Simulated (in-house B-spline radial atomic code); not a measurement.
Results of a calculation; reference values are marked as such.
**Extrapolating the RPA correlation energy in partial waves: Fr7+**

All-electron RPA on PBE0 orbitals from an all-electron radial atomic-structure program (B-spline basis), scalar-relativistic (spin-free one-electron X2C), finite nucleus, configuration [Xe] 4f14 5d10 6s2. Without the two-electron picture change, the correlation of inner shells comes somewhat too large for so heavy an element. With empty states up to angular momentum L the sums are:

```json
{"L": "5", "E_c(L) (hartree)": "-6.243678"}
{"L": "6", "E_c(L) (hartree)": "-6.655598"}
{"L": "7", "E_c(L) (hartree)": "-6.880397"}
```

For large l each further wave adds A/(l + 1/2)⁴, because the basis must build the cusp where two electrons meet.

Task: Estimate the limit from L = 6 and L = 7.

Result: Wave 7 adds -0.224799, against a sum of (l + 1/2)⁻⁴ of 3.16049e-04, so A = -711.28. The sum over l > 7 is ζ(4, 8.5) = 6.4602e-04, close to 1/(3 × 8³) = 6.5104e-04. The tail is -0.459502 and the limit -7.33990 hartree.

Task: How good is the estimate?

Result: A run to L = 11 sums to -7.16248 and extrapolates to -7.26452 hartree, 10.76 millihartree from the run before, so it has not settled and is itself too deep. The estimate differs from that by -75.38 millihartree, while the bare sum at L = 7 misses 384.1 millihartree (5.3 %).

Time and hardware: 7 timed runs behind this needed 3.5 to 6.4 s of wall time each (median 5 s), on one thread (processor not recorded).
